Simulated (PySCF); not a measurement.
Intended: H$_{2}$BBrFN, singlet, at a GFN2-xTB geometry, B3LYP/6-31G, IEF-PCM(water) (PySCF).

Here is a job for PySCF.
```python
from pyscf import gto, scf, dft, solvent

mol = gto.M(
    atom='''
B     0.070744   -0.866117    0.291784
F    -0.859496   -1.746208   -0.049613
Br   -0.105163    0.905225   -0.324835
N     1.135316   -1.257021    1.080790
H     1.872140   -0.638675    1.373641
H     1.243091   -2.198594    1.417643
''',
    basis='6-31g',
    charge=0,
    spin=0,
    verbose=4,
)

mf = dft.RKS(mol)
mf.xc = 'b3lyp'
mf.PCM()
mf.kernel()
```

What the program printed (banner, timings and long lists left out):

```
PySCF version 2.14.0

[INPUT] verbose = 4
[INPUT] num. atoms = 6
[INPUT] num. electrons = 58
[INPUT] charge = 0
[INPUT] spin (= nelec alpha-beta = 2S) = 0
[INPUT] symmetry False subgroup None
[INPUT] Mole.unit = angstrom
[INPUT] Symbol           X                Y                Z      unit          X                Y                Z       unit  Magmom
[INPUT]  1 B      0.070744000000  -0.866117000000   0.291784000000 AA    0.133686784956  -1.636723921830   0.551391847530 Bohr   0.0
[INPUT]  2 F     -0.859496000000  -1.746208000000  -0.049613000000 AA   -1.624212045159  -3.299854876525  -0.093754982218 Bohr   0.0
[INPUT]  3 Br    -0.105163000000   0.905225000000  -0.324835000000 AA   -0.198729268438   1.710627331109  -0.613849185673 Bohr   0.0
[INPUT]  4 N      1.135316000000  -1.257021000000   1.080790000000 AA    2.145436304837  -2.375425422827   2.042397098169 Bohr   0.0
[INPUT]  5 H      1.872140000000  -0.638675000000   1.373641000000 AA    3.537831866843  -1.206920832607   2.595805283474 Bohr   0.0
[INPUT]  6 H      1.243091000000  -2.198594000000   1.417643000000 AA    2.349101537912  -4.154740519112   2.678957012407 Bohr   0.0

nuclear repulsion = 224.681020494867
number of shells = 30
number of NR pGTOs = 164
number of NR cGTOs = 58
basis = 6-31g
ecp = {}

******** <class 'pyscf.dft.rks.RKS'> ********
method = RKS
initial guess = minao
damping factor = 0
level_shift factor = 0
DIIS = <class 'pyscf.scf.diis.CDIIS'>
diis_start_cycle = 1
diis_space = 8
diis_damp = 0
SCF conv_tol = 1e-09
SCF conv_tol_grad = None
SCF max_cycles = 50
direct_scf = True
direct_scf_tol = 1e-13
XC library pyscf.dft.libxc version 7.1.2
    S. Lehtola, C. Steigemann, M. J. T. Oliveira, and M. A. L. Marques,  SoftwareX 7, 1–5 (2018)
XC functionals = b3lyp
    P. J. Stephens, F. J. Devlin, C. F. Chabalowski, and M. J. Frisch,  J. Phys. Chem. 98, 11623 (1994)
radial grids:
    Treutler-Ahlrichs [JCP 102, 346 (1995); DOI:10.1063/1.469408] (M4) radial grids

becke partition: Becke, JCP 88, 2547 (1988); DOI:10.1063/1.454033
pruning grids: <function nwchem_prune>
grids dens level: 3
symmetrized grids: False
atomic radii adjust function: <function treutler_atomic_radii_adjust>
small_rho_cutoff = 0
Set gradient conv threshold to 3.16228e-05
Initial guess from minao.
tot grids = 82256
init E= -2753.94151416612
  HOMO = -0.326899840347013  LUMO = -0.0107216785546331  gap/eV = 8.60365
cycle= 1 E= -2754.47866929434  delta_E= -0.537  |g|= 0.622  |ddm|= 2.43
  HOMO = -0.243452027869099  LUMO = 0.0468952903135333  gap/eV = 7.90075
cycle= 2 E= -2754.41011918372  delta_E= 0.0686  |g|= 0.907  |ddm|= 1.17
  HOMO = -0.280625866237622  LUMO = 0.0351810919155806  gap/eV = 8.59355
cycle= 3 E= -2754.55033946281  delta_E= -0.14  |g|= 0.0756  |ddm|= 0.667
  HOMO = -0.290509898229106  LUMO = 0.0339782713178316  gap/eV = 8.82977
cycle= 4 E= -2754.55135019583  delta_E= -0.00101  |g|= 0.0222  |ddm|= 0.103
  HOMO = -0.289351275105431  LUMO = 0.0332797061946217  gap/eV = 8.77924
cycle= 5 E= -2754.55142827278  delta_E= -7.81e-05  |g|= 0.00878  |ddm|= 0.0232
  HOMO = -0.289274294242934  LUMO = 0.0334850806760714  gap/eV = 8.78273
cycle= 6 E= -2754.5514454281  delta_E= -1.72e-05  |g|= 0.00132  |ddm|= 0.00898
  HOMO = -0.289110708942677  LUMO = 0.0337739646571715  gap/eV = 8.78614
cycle= 7 E= -2754.55144579979  delta_E= -3.72e-07  |g|= 0.000304  |ddm|= 0.00166
  HOMO = -0.289143671789907  LUMO = 0.0336931404121126  gap/eV = 8.78484
cycle= 8 E= -2754.55144582642  delta_E= -2.66e-08  |g|= 7.1e-05  |ddm|= 0.000705
  HOMO = -0.289152327694989  LUMO = 0.0336978976172961  gap/eV = 8.78520
cycle= 9 E= -2754.55144582827  delta_E= -1.86e-09  |g|= 7.67e-06  |ddm|= 0.00015
  HOMO = -0.289150782163699  LUMO = 0.0336983208176398  gap/eV = 8.78517
cycle= 10 E= -2754.5514458283  delta_E= -2.82e-11  |g|= 1.11e-06  |ddm|= 1.59e-05
  HOMO = -0.289150899671713  LUMO = 0.0336985129505782  gap/eV = 8.78518
Extra cycle  E= -2754.55144582829  delta_E= 5.46e-12  |g|= 1.65e-06  |ddm|= 2.62e-06
converged SCF energy = -2754.55144582829
```

Question: Why isn't this the intended calculation, and what should change?

Answer: mf.PCM() returns a new object, which wasn't kept. The run ends without an error, but with the wrong result: -2754.55145 Eh against -2754.56020 Eh for the correct input (5.50 kcal/mol). Mend: mf = mf.PCM().
```diff
 mf.xc = 'b3lyp'
-mf.PCM()
+mf = mf.PCM()
+mf.with_solvent.method = 'IEF-PCM'
+mf.with_solvent.eps = 78.3553
 mf.kernel()
```
